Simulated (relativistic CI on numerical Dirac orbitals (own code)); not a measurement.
# Pa LVI: what numerical and physical settings do to a radial Dirac CI calculation

Reference input:

```
atom Pa  Z=91  charge=55  electrons=36
nucleus A=231  rms_radius_fm=5.6995
hamiltonian dirac-coulomb  breit=on  qed=on  c_scale=1
orbitals kli  potential=per-configuration
slater_scale 1
correlation none
mixing on
grid step=0.0125 r_max=2.7
scf mixing=0.4 start=green max_iterations=150 tolerance=2e-08 node_fill=0.05
configurations
  [Ar] 3d10 4s2 4p6
  [Ar] 3d10 4s2 4p5 4d
  [Ar] 3d10 4s2 4p4 4d2
end
```

Computed lowest total energy -24880.97419 Ha, first excitation 1745277.6 cm⁻¹, 30 SCF steps. Runs with settings changed; * marks those that are bad on purpose (the QED terms keep the true α when c is scaled):

```
                                                            Changed    Outcome  Lowest level   ΔE (Ha)  First excitation (cm⁻¹)  SCF steps  Message
                       speed of light × 2, nuclear radius 5.1296 fm  converged       4p⁶ ¹S0      1750                1672933.0         30         
                           nuclear radius 7.4094 fm, Breit term off  converged       4p⁶ ¹S0     -27.6                1751048.3         30         
Breit term off, speed of light × 1.25, start potential thomas-fermi  converged       4p⁶ ¹S0       908                1713893.3         30         
                                 grid step 0.04, speed of light × 2  converged       4p⁶ ¹S0      1750                1672934.4         30         
                                                   SCF mixing 2.5 *  converged       4p⁶ ¹S0  -2.7e-09                1745277.6         33         
                                        nuclear radius 56.9952 fm *  converged       4p⁶ ¹S0       380                1746956.4         30
```
